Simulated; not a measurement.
Species: Bh IV. Configuration: [Rn] 5f14 6d3 6f1 (not the ground configuration). All-electron calculation, Dirac Kohn-Sham, BLYP, spin-unpolarised, spherical densities, finite nucleus; open shells are shared between the two j in proportion to 2j + 1; Fermi nuclear charge, rms radius 5.97 fm (estimated from 0.836 A^(1/3) + 0.57 fm). Program: a radial shooting solver on a logarithmic mesh with Libxc functionals.

Unscreened Slater integrals over Kohn-Sham orbitals (hartree). Large and small components are both included.

| integral | value |
|---|---|
| F0(6f7/2,6f7/2) | 0.22968 |
| F2(6f7/2,6f7/2) | 0.12342 |
| F4(6f7/2,6f7/2) | 0.081582 |
| F6(6f7/2,6f7/2) | 0.060056 |
| F0(6f7/2,6f5/2) | 0.23109 |
| F2(6f7/2,6f5/2) | 0.12399 |
| F4(6f7/2,6f5/2) | 0.081887 |
| G2(6f7/2,6f5/2) | 0.12396 |
| G4(6f7/2,6f5/2) | 0.081873 |
| G6(6f7/2,6f5/2) | 0.060248 |
| F0(6f7/2,6d5/2) | 0.28284 |
| F2(6f7/2,6d5/2) | 0.10029 |
| F4(6f7/2,6d5/2) | 0.054662 |
| G1(6f7/2,6d5/2) | 0.082030 |
| G3(6f7/2,6d5/2) | 0.050841 |
| G5(6f7/2,6d5/2) | 0.036163 |
| F0(6f7/2,6d3/2) | 0.28442 |
| F2(6f7/2,6d3/2) | 0.094940 |
| G3(6f7/2,6d3/2) | 0.044515 |
| G5(6f7/2,6d3/2) | 0.031762 |
| F0(6f5/2,6f5/2) | 0.23254 |
| F2(6f5/2,6f5/2) | 0.12462 |
| F4(6f5/2,6f5/2) | 0.082244 |
| F0(6f5/2,6d5/2) | 0.28625 |
| F2(6f5/2,6d5/2) | 0.10335 |
| F4(6f5/2,6d5/2) | 0.056921 |
| G1(6f5/2,6d5/2) | 0.087378 |
| G3(6f5/2,6d5/2) | 0.053934 |
| G5(6f5/2,6d5/2) | 0.038287 |
| F0(6f5/2,6d3/2) | 0.28791 |
| F2(6f5/2,6d3/2) | 0.097995 |
| G1(6f5/2,6d3/2) | 0.076555 |
| G3(6f5/2,6d3/2) | 0.047507 |
| F0(6d5/2,6d5/2) | 0.47636 |
| F2(6d5/2,6d5/2) | 0.25716 |
| F4(6d5/2,6d5/2) | 0.17306 |
| F0(6d5/2,6d3/2) | 0.48828 |
| F2(6d5/2,6d3/2) | 0.26277 |
| G2(6d5/2,6d3/2) | 0.26172 |
| G4(6d5/2,6d3/2) | 0.17622 |
| F0(6d3/2,6d3/2) | 0.50145 |
| F2(6d3/2,6d3/2) | 0.27039 |

The run behind this took 0.18 s (wall time) on one thread (processor not recorded).
